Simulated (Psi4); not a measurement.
H8N3Si3, doublet, at a GFN2-xTB geometry.

The Psi4 input:
```
memory 2 GB

molecule {
0 2
N     0.55971367   -1.53872495    0.04242359
Si    1.74366755   -0.37223987   -0.45101254
N     1.07172766    1.21659613   -0.28450621
Si   -0.54113351    1.69476235    0.09724242
N    -1.52100506    0.28321148   -0.05036014
Si   -1.12256371   -1.34147403    0.36812104
H     0.89683550   -2.48503885    0.09435178
H     2.88662688   -0.48252331    0.47586784
H     1.71617840    1.96962549   -0.45530209
H    -1.02846154    2.67004643   -0.88482500
H    -0.57151753    2.24576177    1.46356901
H    -2.50427635    0.46120329   -0.15274980
H    -1.92630298   -2.22084544   -0.48973334
H    -1.36172079   -1.62048613    1.79500807
}

set {
  basis 3-21g
  reference uhf
  freeze_core true
}

energy('mp2')
print_variables()
```

Task: What total energy does MP2/3-21G run with Psi4 give?

Result: -1029.8673 Eh

Task: Predict the number of basis functions from MP2/3-21G.

Result: 82

Task: Predict the MP2 correlation energy from MP2/3-21G.

Result: -0.4478 Eh

Task: Give the SCF-reference <S^2> at the level MP2/3-21G.

Result: 0.754

Task: Give the nuclear repulsion energy at the level MP2/3-21G.

Result: 460.4640 Eh

These values belong to the state on which the SCF converged, which isn't shown to be the lowest.
